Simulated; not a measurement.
The multiplicity was assumed; other spin states weren't computed. The geometry has C3v symmetry (within 0.05 Å) and had no frequency check at the DFT level, so a distortion to lower symmetry isn't ruled out.

B3LYP has the VWN-RPA correlation part, as in Gaussian. 

**C9H10Cl3Cu3N6O (charge -1) with the pieces (SMILES) c1cn[n-]c1 (charge -1, multiplicity 4)**

Level of theory: B3LYP-D3(BJ)/def2-SVPD // r2SCAN-D4/def2-SVP.

```
Property                                        Value
-----------------------------  ----------------------
highest occupied spin orbital                -4.12 eV
total energy                            -7053.8968 Ha
cost                           roughly 9 core-minutes
```

Bonded distances (Å): O1–H2 0.972, O1–Cu3 2.049, O1–Cu13 2.048, O1–Cu23 2.049, Cu3–Cl4 2.262, Cu3–N5 1.949, Cu3–N26 1.949, N5–N6 1.354, N5–C7 1.346, N6–C8 1.346, N6–Cu13 1.948, C7–C9 1.399, C7–H10 1.089, C8–C9 1.399, C8–H11 1.089, C9–H12 1.089, Cu13–Cl14 2.261, Cu13–N15 1.948, N15–N16 1.354, N15–C17 1.346, N16–C18 1.346, N16–Cu23 1.948, C17–C19 1.399, C17–H20 1.089, C18–C19 1.399, C18–H21 1.089, C19–H22 1.089, Cu23–Cl24 2.261, Cu23–N25 1.948, N25–N26 1.354, N25–C27 1.346, N26–C28 1.346, C27–C29 1.399, C27–H30 1.089, C28–C29 1.399, C28–H31 1.089, C29–H32 1.089. Bond angles (°): H2–O1–Cu3 102.9, H2–O1–Cu13 103.1, H2–O1–Cu23 103.0, Cu3–O1–Cu13 115.1, Cu3–O1–Cu23 115.1, Cu13–O1–Cu23 115.1, O1–Cu3–Cl4 156.8, O1–Cu3–N5 88.9, O1–Cu3–N26 88.9, Cl4–Cu3–N5 94.4, Cl4–Cu3–N26 94.5, N5–Cu3–N26 162.1, Cu3–N5–N6 122.7, Cu3–N5–C7 128.7, N6–N5–C7 108.5, N5–N6–C8 108.6, N5–N6–Cu13 122.7, C8–N6–Cu13 128.7, N5–C7–C9 109.2, N5–C7–H10 119.0, C9–C7–H10 131.7, N6–C8–C9 109.2, N6–C8–H11 119.0, C9–C8–H11 131.8, C7–C9–C8 104.4, C7–C9–H12 127.8, C8–C9–H12 127.8, O1–Cu13–N6 88.9, O1–Cu13–Cl14 156.5, O1–Cu13–N15 89.0, N6–Cu13–Cl14 94.6, N6–Cu13–N15 161.6, Cl14–Cu13–N15 94.6, Cu13–N15–N16 122.7, Cu13–N15–C17 128.7, N16–N15–C17 108.6, N15–N16–C18 108.6, N15–N16–Cu23 122.7, C18–N16–Cu23 128.7, N15–C17–C19 109.2, N15–C17–H20 119.0, C19–C17–H20 131.7, N16–C18–C19 109.2, N16–C18–H21 119.0, C19–C18–H21 131.7, C17–C19–C18 104.4, C17–C19–H22 127.8, C18–C19–H22 127.8, O1–Cu23–N16 89.0, O1–Cu23–Cl24 156.5, O1–Cu23–N25 88.9, N16–Cu23–Cl24 94.5, N16–Cu23–N25 161.7, Cl24–Cu23–N25 94.6, Cu23–N25–N26 122.7, Cu23–N25–C27 128.7, N26–N25–C27 108.6, Cu3–N26–N25 122.7, Cu3–N26–C28 128.7, N25–N26–C28 108.5, N25–C27–C29 109.2, N25–C27–H30 119.0, C29–C27–H30 131.8, N26–C28–C29 109.2, N26–C28–H31 119.0, C29–C28–H31 131.7, C27–C29–C28 104.4, C27–C29–H32 127.8, C28–C29–H32 127.8.
Charge -1, spin multiplicity 4.
